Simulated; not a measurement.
Reactions of `CC[Si](N)(N)Cl`.

Computed with an electronic-structure code on PBE0-D4/def2-TZVP structures; ΔE is electronic, products minus reactants. CBS: MP2 limit from def2 TZ/QZ plus the TZ coupled-cluster correction, frozen cores. This one scheme is used for every species, atoms too. DFT in def2-TZVPP. Open shells (•) are unrestricted, without spin–orbit coupling. Spin–orbit coupling would lower the free atoms: a little for C, Cl, Si. One conformer a species, not always the lowest.

```tsv
reaction	CCSD(T)/CBS(def2) (eV)
`CC[Si](N)(N)Cl` → `N[SiH](N)Cl` + `C=C`	1.52
`CC[Si](N)(N)Cl` → `CCCl` + `N[Si]N`	?
`CC[Si](N)(N)Cl` → 2 C• + Cl• + 9 H• + 2 N• + Si•	58.05
`CC[Si](N)(N)Cl` + H–F → `N[Si](N)(F)Cl` + `CC`	-1.61
`CC[Si](N)(N)Cl` + `CCC(C)C#N` → `N#C[Si](N)(N)Cl` + `CCC(C)CC`	-0.06
`CC[Si](N)(N)Cl` → `CC[Si]Cl` + `NN`	?
`CC[Si](N)(N)Cl` + H₂O → `CC[Si](N)(O)Cl` + NH₃	-0.44
`CC[Si](N)(N)Cl` + H₂ → `N[SiH](N)Cl` + `CC`	?
`CC[Si](N)(N)Cl` → `CCN` + `N[Si]Cl`	2.82
`CC[Si](N)(N)Cl` + `CC(C)=O` → `CCCC(C)=O` + `N[SiH](N)Cl`	0.43
```

Problem. Fill in the missing values. (Best estimate.)

Solution. The program gave: `CC[Si](N)(N)Cl` → `CCCl` + `N[Si]N`: +3.08 eV; `CC[Si](N)(N)Cl` → `CC[Si]Cl` + `NN`: +5.28 eV; `CC[Si](N)(N)Cl` + H₂ → `N[SiH](N)Cl` + `CC`: -0.19 eV.

Largest T1 diagnostic: 0.013, for `CC(C)=O`.

Wall times of runs on species here: PBE0-D4/def2-TZVP vibrational analysis (18 runs), 0.15 s to 4.7 min each. They ran on 2 to 4 threads of various AMD EPYC, Arm Neoverse and Intel Xeon processors (where recorded), plus one NVIDIA H100 GPU for 2 of the runs. Some shared hosts and GPUs; development build.
